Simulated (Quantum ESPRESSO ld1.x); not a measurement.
Input file for ld1.x (Quantum ESPRESSO 7.5):

```
 &input
    atom='Cf',
    iswitch=1,
    rel=1,
    dft='REVPBE',
    config='[Ar] 3d7',
    verbosity='high',
    prefix='ld1',
    max_out_wfc=37,
    file_charge='ld1.rho',
 /
```

Command: `OMP_NUM_THREADS=1 ld1.x < ld1.in > ld1.out`

It prints:

```
     Program LD1 v.7.5 starts

     --------------------------- All-electron run ----------------------------

     scalar relativistic calculation

     atomic number is 98.00
     dft =REVPBE   lsd =0 sic =0 latt =0  beta=0.20 tr2=1.0E-14
     Exchange-correlation= REVPBE
                           (   1   4   4   4   0   0   0)
     mesh =2149 r(mesh) =  99.38811 a.u. xmin = -8.00 dx = 0.00800
     1 Ry =  13.60569312 eV, c = 137.03599908

     n l     nl                  e(Ry)          e(Ha)          e(eV)
     1 0     1S 1( 2.00)  -10390.387368752   -5195.193684376-141368.4219683
     2 0     2S 1( 2.00)   -2310.409904962   -1155.204952481 -31434.7281552
     2 1     2P 1( 6.00)   -1945.916668042    -972.958334021 -26475.5450283
     3 0     3S 1( 2.00)    -858.870023481    -429.435011740 -11685.5219720
     3 1     3P 1( 6.00)    -756.837243255    -378.418621627 -10297.2952758
     3 2     3D 1( 7.00)    -684.828642480    -342.414321240  -9317.5683514

     final scf error:  9.8E-15 reached in  26 iterations

     Etot =  -54621.621908 Ry,  -27310.810954 Ha, -743165.025564 eV

     Ekin =   68416.802808 Ry,   34208.401404 Ha,  930858.023468 eV
     Encl = -129081.154584 Ry,  -64540.577292 Ha,-1756238.577229 eV
     Eh   =    6681.554345 Ry,    3340.777173 Ha,   90907.178003 eV
     Exc  =    -638.824478 Ry,    -319.412239 Ha,   -8691.649807 eV

     normalization and overlap integrals

     s(1S/1S) =  1.000000  <r> =   0.0124  <r2> =    0.0002  r(max) =   0.0072
     s(1S/2S) = -0.064026
     s(1S/3S) = -0.028610
     s(2S/2S) =  1.000000  <r> =   0.0517  <r2> =    0.0032  r(max) =   0.0434
     s(2S/3S) = -0.019157
     s(2P/2P) =  1.000000  <r> =   0.0491  <r2> =    0.0030  r(max) =   0.0379
     s(2P/3P) = -0.014196
     s(3S/3S) =  1.000000  <r> =   0.1302  <r2> =    0.0194  r(max) =   0.1218
     s(3P/3P) =  1.000000  <r> =   0.1345  <r2> =    0.0210  r(max) =   0.1258
     s(3D/3D) =  1.000000  <r> =   0.1214  <r2> =    0.0171  r(max) =   0.1022

     ------------------------ End of All-electron run ------------------------
```

Run on one thread of a shared host, so times are rough (Intel(R) Xeon(R) Processor @ 2.60GHz): 0.66 s of CPU time, 0.96 s wall, 26 iterations on 2149 mesh points.
